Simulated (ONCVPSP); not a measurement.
neptunium, ONCV: configuration errors across variants

neptunium, optimised norm-conserving Vanderbilt (ONCV), made with ONCVPSP 4.0.1 (BLYP, scalar-relativistic). Core [Xe] 4f14 5d10, reference 5f4 6s2 6p6 6d1 7s2. Waves: 6s+7s: rc 2.50 bohr, ncon 5, nbas 8, qcut 3.8 1/bohr, 2 projectors; 6p: rc 2.00 bohr, ncon 4, nbas 8, qcut 3.6 1/bohr, 2 projectors, debl 0.7 Ha; 6d: rc 2.90 bohr, ncon 3, nbas 6, qcut 3 1/bohr, 1 projector; 5f: rc 1.10 bohr, ncon 4, nbas 7, qcut 9.4 1/bohr, 2 projectors, debl 3.5 Ha. Local part: polynomial inside 0.80 bohr (lpopt 5, dvloc0 1 Ha). Core correction: Teter function, fcfact 3.25, rcfact 1.35.

In the p channel the program set the typed energies aside and used -0.873, 0.250 Ha.

All-electron excitation energies from the reference (eV): (1) 5f4 6s2 6p6 6d1 7s1 6.742; (2) 5f4 6s2 6p6 6d1 7s0 19.064; (3) 5f4 6s2 6p6 6d1 7s0 7p1 10.905.

A true bound ghost makes a file unfit for plane-wave use even where its test errors are small: the radial tests pick states by their node count and pass the ghost by.

Errors AE − PS in meV (a dash: test not solved or not reliable):

```tsv
change	(1)	(2)	(3)	bound ghosts	GHOST(+) flags above zero
base	-4.6	-14	-9.0	s, p, d	s, f
d: rc 2.12	-4.4	-13	-8.6	s, p, d	s, f
d: rc 2.54	-4.5	-13	-8.6	s, p, d	s, f
d: rc 2.82	-4.5	-14	-8.9	s, p, d	s, f
d: rc 3.76	-6.1	-24	-13	s, p, d	s, f
d: rc 4.22	-8.1	-35	-18	s, p, d	s, f
```

Question: Give the same row for: d: rc 3.4.

Answer: -5.2, -18, -11; bound ghosts: s, p, d; GHOST(+) flags above zero: s, f.

Run times: 7 timed runs behind this needed 4.9 to 7.6 s of wall time each (median 5 s), on one thread (processor not recorded).
